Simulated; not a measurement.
Reaction (ligand exchange at a Ge–O bond): `FC(F)(F)[O][GeH3]` + H₂S → `[SH][GeH3]` + `OC(F)(F)F`

Gas-phase electronic energies from the program, PBE0-D4/def2-TZVP geometries. CBS: MP2 limit from def2 TZ/QZ plus the TZ coupled-cluster correction, frozen cores. This one scheme is used for every species. DFT in def2-TZVPP. For Ge outer-core shells are correlated without core-valence functions, which leaves a few kJ/mol of doubt a bond. Scalar relativity is left out up to krypton. Each species was taken in one conformer, which may not be the lowest.

```
        level  ΔE (kJ/mol)
      PBE0-D4        -18.8
HF/def2-TZVPP         -4.4
```

What does CCSD(T)/CBS give? (Best estimate.)

The calculation gave: -9.2 kJ/mol. The listed levels differ from it by -9.6, 4.8 kJ/mol.

Largest T1 diagnostic among the species: 0.012.

Leaving LDA and LC-ωPBE aside and taking each functional with its dispersion term where it has one, the values, not all of them listed here, spread over 16.5 kJ/mol, from HSE06-D4 to CAM-B3LYP-D4. At CCSD(T), def2-SVP lies +6.1 kJ/mol from the extrapolated value and def2-TZVPP +2.6 kJ/mol.

CCSD(T)/CBS has its own doubt, a few kJ/mol and more with outer-core shells, so smaller differences from it don't rank the levels.

Wall times of runs on species here (3 to 9 atoms): PBE0-D4/def2-TZVPP single point (4 runs), 0.25 to 3.6 s each; PBE0-D4/def2-TZVP vibrational analysis (4 runs), 2.9 s to 3.1 min each. They ran on 2 to 4 threads of Arm Neoverse V1 (where recorded). Some hosts were shared, and the program was a development build.
